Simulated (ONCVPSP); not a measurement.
palladium (Pd) ONCV: all-electron and pseudo phase curves

```
Element                 : palladium (Pd)
Generator               : ONCVPSP 4.0.1
Type                    : optimised norm-conserving Vanderbilt (ONCV)
Functional              : PBE
Relativity              : scalar-relativistic
Frozen core             : [Ar] 3d10
Valence charge          : 18
Reference configuration : 4s2 4p6 4d10
Partial waves           : 4s: rc 1.20 bohr, ncon 3, nbas 6, qcut 9.5 1/bohr, 2 projectors, debl 0.4 Ha; 4p: rc 1.55 bohr, ncon 5, nbas 9, qcut 9.6 1/bohr, 3 projectors, debl 1.8 Ha; 4d: rc 2.00 bohr, ncon 4, nbas 9, qcut 9.5 1/bohr, 3 projectors, debl 0.9 Ha
Local potential         : polynomial inside 0.90 bohr (lpopt 3, dvloc0 4 Ha)
Core correction         : polynomial model core, fcfact 0.25
```

In the s channel the program set the typed energies aside and used -3.136, 0.250 Ha. In the p channel the program set the typed energies aside and used -1.882, 0.250, 2.050 Ha.

The phase is arctan(r·R′/R) of the radial function R(r), unwrapped; energies in Ha, scanned from -5 to 5 Ha. A pole is an energy at which the radial function vanishes at the test radius. The pseudo phase is shifted by a multiple of π to meet the all-electron one at the reference energy, and phase errors are pseudo minus all-electron; the curves can meet again beyond the range given. Levels narrower than the energy grid can be missing from the lists of poles.

| channel | radius (bohr) | reference energy (Ha) | poles, all-electron | poles, pseudo | unbroken range about the reference energy with phases within 0.05 rad | phase error 1 Ha above the reference energy (rad) |
| --- | --- | --- | --- | --- | --- | --- |
| s | 1.22 | -3.14 | -0.92 | -0.92 | the whole range | -0.000 |
| p | 1.57 | -1.88 | -1.18 | -1.18 | the whole range | +0.000 |
| d | 2.03 | -0.15 | 0.30 | 0.30 | the whole range | -0.000 |

Phases in the d channel:

```
E (Ha)  all-electron  pseudo
 -4.96         1.386   1.386
 -4.72         1.381   1.381
 -4.48         1.375   1.375
 -4.24         1.368   1.368
 -4.00         1.361   1.361
 -3.76         1.353   1.353
 -3.52         1.343   1.343
 -3.28         1.333   1.333
 -3.04         1.321   1.321
 -2.80         1.307   1.307
 -2.56         1.291   1.291
 -2.32         1.271   1.271
 -2.08         1.247   1.247
 -1.84         1.216   1.216
 -1.60         1.174   1.174
 -1.36         1.114   1.114
 -1.12         1.019   1.019
 -0.88         0.845   0.845
 -0.64         0.443   0.443
 -0.40        -0.446  -0.446
 -0.16        -1.143  -1.143
  0.08        -1.431  -1.431
  0.32        -1.581  -1.581
  0.56        -1.683  -1.683
  0.80        -1.772  -1.772
  1.04        -1.864  -1.864
  1.28        -1.978  -1.978
  1.52        -2.143  -2.143
  1.76        -2.417  -2.417
  2.00        -2.891  -2.890
  2.24        -3.497  -3.497
  2.48        -3.938  -3.938
  2.72        -4.186  -4.186
  2.96        -4.331  -4.331
  3.20        -4.424  -4.424
  3.44        -4.489  -4.489
  3.68        -4.537  -4.537
  3.92        -4.575  -4.575
  4.16        -4.606  -4.606
  4.40        -4.632  -4.632
  4.64        -4.654  -4.654
  4.88        -4.674  -4.674
```

Run time: the ONCVPSP run behind this took 4.7 s of wall time on one thread (processor not recorded).
